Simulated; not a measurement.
The numbers below are computed, except where a source is named.
Spin polarisation of the 5f9 shell in Bk+. Start: [Rn] 5f(up 4.5, down 4.5) 7s(up 0.5, down 0.5); electrons of 5f are moved from spin down to spin up, other shells keep equal spins. Level of theory: scalar-relativistic Kohn-Sham, PBEsol, spin-polarised, spherical densities, finite nucleus; Fermi nuclear charge, rms radius of each element as measured or else 0.836 A^(1/3) + 0.57 fm (a radial shooting solver on a logarithmic mesh with Libxc functionals).

moment (Bohr magnetons)  E - E(0) (eV)  e(5f up) (eV)  e(5f down) (eV)  7s down minus up (eV)
0                                0.000        -10.146          -10.146                  0.000
1                               -0.134        -10.405           -9.868                  0.068
2                               -0.537        -10.644           -9.570                  0.137
3                               -1.209        -10.863           -9.251                  0.207
4                               -2.149        -11.062           -8.912                  0.278
5                               -3.359        -11.239           -8.551                  0.350

At moment 5 the spin-polarisation energy is -3.359 eV and the 5f exchange splitting 2.688 eV, that is 0.538 eV per Bohr magneton; E = -I m^2/4 would give I = 0.537 eV.

Run times: 6 timed runs behind this took 0.38 to 0.41 s of wall time each (median 0.39 s), on one thread (processor not recorded).
